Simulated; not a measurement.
The bohrium ion Bh3+, 104 electrons, occupied as [Rn] 5f14 6d3 7p1 (not the ground configuration). Method: Dirac Kohn-Sham, revPBE, spin-unpolarised, spherical densities, finite nucleus; open shells fill j = l - 1/2 first; Fermi nuclear charge, rms radius 5.97 fm (estimated from 0.836 A^(1/3) + 0.57 fm); computed with a radial shooting solver on a logarithmic mesh with Libxc functionals.

X-ray form factor f0, the Fourier transform of the density (f0(0) = 104):

sin(theta)/lambda (1/angstrom)  f0 (electrons)
0.05                                   102.991
0.1                                    100.214
0.15                                    96.249
0.2                                     91.673
0.25                                    86.891
0.3                                     82.144
0.4                                     73.268
0.5                                     65.589
0.6                                     59.164
0.8                                     49.360
1                                       42.346
1.25                                    35.917
1.5                                     30.921
2                                       23.087

The run behind this took 0.22 s of wall time on one thread (processor not recorded).
